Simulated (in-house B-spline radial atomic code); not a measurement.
Whole-atom quantities along the 57-electron series, configuration 1s2 2s2 2p6 3s2 3p6 3d10 4s2 4p6 4d10 4f5/2(6) 4f7/2(5). Breit and QED terms are first order and not part of the total energy; the density at the nucleus is averaged over the nuclear charge. Computed with an all-electron radial atomic-structure program (B-spline basis): Dirac-Hartree-Fock, jj configuration that fills j = l - 1/2 first, finite nuclei.

```csv
ion,Z,E/Z² (Eh),Σ<r²> (bohr²),n(0)/Z³ (bohr⁻³),Lamb diamagnetic shielding (ppm),repulsion over attraction,Breit energy (eV),self-energy (eV),vacuum polarisation (eV)
Hf15+,72,-2.8958,10.225,2.9824,9047.87,0.13351,415.99,342.78,-60.044
Ta16+,73,-2.9136,9.63,3.1006,9231.84,0.13205,436.35,361.31,-64.203
W17+,74,-2.9313,9.0928,3.2228,9417.56,0.13059,457.43,380.66,-68.619
Re18+,75,-2.9489,8.6047,3.354,9605.14,0.12912,479.26,400.88,-73.313
Os19+,76,-2.9664,8.1591,3.4831,9794.6,0.12767,501.84,421.99,-78.288
Ir20+,77,-2.9838,7.7504,3.6319,9986.15,0.12621,525.21,444.04,-83.588
Pt21+,78,-3.0012,7.3742,3.7803,10179.8,0.12477,549.38,467.05,-89.207
Au22+,79,-3.0184,7.0268,3.9406,10375.6,0.12333,574.36,491.09,-95.181
Hg23+,80,-3.0356,6.7049,4.1044,10573.7,0.1219,600.19,516.19,-101.52
Tl24+,81,-3.0528,6.4058,4.2824,10774.2,0.12048,626.88,542.41,-108.26
Pb25+,82,-3.0699,6.1274,4.4656,10977.2,0.11907,654.46,569.78,-115.42
Bi26+,83,?,?,?,?,?,?,?,?
Po27+,84,-3.104,5.6243,4.8584,11391.1,0.11628,712.35,628.19,-131.09
At28+,85,?,?,?,?,?,?,?,?
Rn29+,86,-3.138,5.1824,5.2653,11816.1,0.11353,774.06,691.8,-148.73
Fr30+,87,-3.155,4.9812,5.5135,12033.4,0.11217,806.43,725.72,-158.44
Ra31+,88,-3.172,4.7917,5.7651,12253.8,0.11082,839.83,761.15,-168.75
Ac32+,89,-3.1891,4.6129,6.0743,12478,0.10948,874.32,798.17,-179.83
Th33+,90,-3.2061,4.444,6.306,12704.9,0.10815,909.85,836.82,-191.37
Pa34+,91,-3.2233,4.2842,6.6746,12936.6,0.10683,946.59,877.25,-203.98
U35+,92,-3.2404,4.1329,6.9053,13170.7,0.10552,984.38,919.48,-216.96
Np36+,93,-3.2577,3.9894,7.34,13410.7,0.10422,1023.51,963.72,-231.33
Pu37+,94,-3.2749,3.8532,7.6022,13653,0.10293,1063.72,1009.97,-246.04
Am38+,95,?,?,?,?,?,?,?,?
Cm39+,96,-3.3099,3.6007,8.4936,14154.3,0.10036,1148.22,1109.01,-279.43
Bk40+,97,-3.3275,3.4835,8.9503,14412,0.099093,1192.46,1161.92,-297.71
```

Task: Fill in the row of Bi26+.

Result: E/Z² (Eh): -3.087; Σ<r²> (bohr²): 5.8674; n(0)/Z³ (bohr⁻³): 4.6609; Lamb diamagnetic shielding (ppm): 11182.8; repulsion over attraction: 0.11767; Breit energy (eV): 682.94; self-energy (eV): 598.36; vacuum polarisation (eV): -123.02.

Task: Fill in the row of At28+.

Result: E/Z² (Eh): -3.121; Σ<r²> (bohr²): 5.3964; n(0)/Z³ (bohr⁻³): 5.0946; Lamb diamagnetic shielding (ppm): 11602.4; repulsion over attraction: 0.1149; Breit energy (eV): 742.74; self-energy (eV): 659.32; vacuum polarisation (eV): -139.72.

Task: Fill in the row of Am38+.

Result: E/Z² (Eh): -3.2923; Σ<r²> (bohr²): 3.7238; n(0)/Z³ (bohr⁻³): 7.9906; Lamb diamagnetic shielding (ppm): 13900.8; repulsion over attraction: 0.10165; Breit energy (eV): 1105.27; self-energy (eV): 1058.37; vacuum polarisation (eV): -262.05.

Task: With what power of Z does the column «vacuum polarisation (eV)» change over this range?

Result: A fit of the logarithm of its size against log Z from Z = 72 to 97 has slope 5.36.

Cost: 26 timed runs behind this needed 0.6 to 3 s of wall time each (median 0.94 s), on one thread (processor not recorded).
